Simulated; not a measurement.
Basis-set extrapolation for C₅H₅NO (`Oc1cccnc1`) (PBE0-D4/def2-TZVP geometry, frozen core, the Gaussian-basis code of the program). Multiplicity 1, RHF reference.

```json
{"": "HF", "def2-TZVPP": "-321.676474", "def2-QZVPP": "-321.690230"}
{"": "MP2 correlation", "def2-TZVPP": "-1.215523", "def2-QZVPP": "-1.298548"}
{"": "CCSD(T) correlation", "def2-TZVPP": "-1.292796", "def2-QZVPP": "not run"}
```

Energies in hartree. Use E(X) = E(∞) + A·exp(−7.88·√X) for Hartree–Fock and E(X) = E(∞) + B·X^(−2.97) for correlation, with X = 3 and 4, and add CCSD(T) minus MP2 of the smaller set to the MP2 limit.

Task: What is the CCSD(T) energy at the basis-set limit?

Result: HF limit: -321.690230 + (-0.013756) × 0.13774 = -321.69212. MP2 limit: -1.298548 + (-0.083025) × 0.74074 = -1.36005. Higher-order term: -1.292796 − (-1.215523) = -0.07727. Total: -323.12944 hartree, 420.5 kJ/mol below CCSD(T)/def2-TZVPP.

Wall times of runs on this molecule (12 atoms): PBE0-D4/def2-TZVPP single point, 4.1 s; PBE0-D4/def2-TZVP relaxation, 34 s; MP2/def2-QZVPP single point, 43 s; CCSD(T)/def2-TZVPP single point, 5.4 min. They ran on 4 threads of Intel Xeon. The hosts were shared, and the program was a development build.
